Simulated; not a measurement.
Ideal-gas functions of CH₃ClFOV (`[CH3][V](=[O])([F])[Cl]`) at 600 K and 1 bar, from a frequency run at PBE0-D4/def2-TZVP.

Molar mass 136.43 g/mol, point group C1 (symmetry number 1), electronic degeneracy 1, moments of inertia 137.578, 231.596, 250.959 u Å². Harmonic wavenumbers (cm⁻¹, unscaled): 144, 151, 168, 195, 256, 283, 474, 574, 583, 684, 790, 1149, 1173, 1401, 1407, 3043, 3155, 3166.

Use S(trans) = R[1.5 ln M + 2.5 ln T − 1.1517]; rotational temperatures θ = 24.2544 K / I; S(rot) = R[ln(√π/σ · √(T³/θAθBθC)) + 1.5]; for each mode x = 1.438777 ν̃/T, S = R[x/(eˣ − 1) − ln(1 − e⁻ˣ)] and H = RT x/(eˣ − 1); 1 cm⁻¹ = 0.0119627 kJ/mol; R = 8.31446 J/(mol·K).

Q: By hand: the entropy, in J/(mol·K).

A: Translation 184.7. Rotation: θ = 0.1763, 0.1047, 0.0966 K, giving 123.3. Vibration, mode by mode: 17.20, 16.81, 15.93, 14.71, 12.50, 11.70, 7.68, 6.28, 6.17, 5.07, 4.14, 2.10, 2.01, 1.30, 1.28, 0.05, 0.04, 0.04, in all 125.0. Electronic 0.0. Sum 433.0 J/(mol·K).

Q: By hand: H − E and G − E in kJ/mol, counted from the electronic energy.

A: Zero-point energy ½ × 18796 × 0.0119627 = 112.4; thermal vibration 37.4; translation, rotation and pV give 4 RT = 20.0. H − E = 169.8 kJ/mol, and G − E = 169.8 − 600 × 433.0/1000 = -90.0 kJ/mol.

Vibration gives 29 % of the entropy, 17.2 J/(mol·K) of it from the mode under 150 cm⁻¹: soft modes count most, and the harmonic formula is weakest for them. The sum counts one conformer and one mirror image; others add a mixing term.

Wall times of runs on this molecule (8 atoms): PBE0-D4/def2-TZVP relaxation, 44 s; PBE0-D4/def2-TZVP vibrational analysis, 3.6 min. They ran on 4 threads of Arm Neoverse N1. The hosts were shared, and the program was a development build.
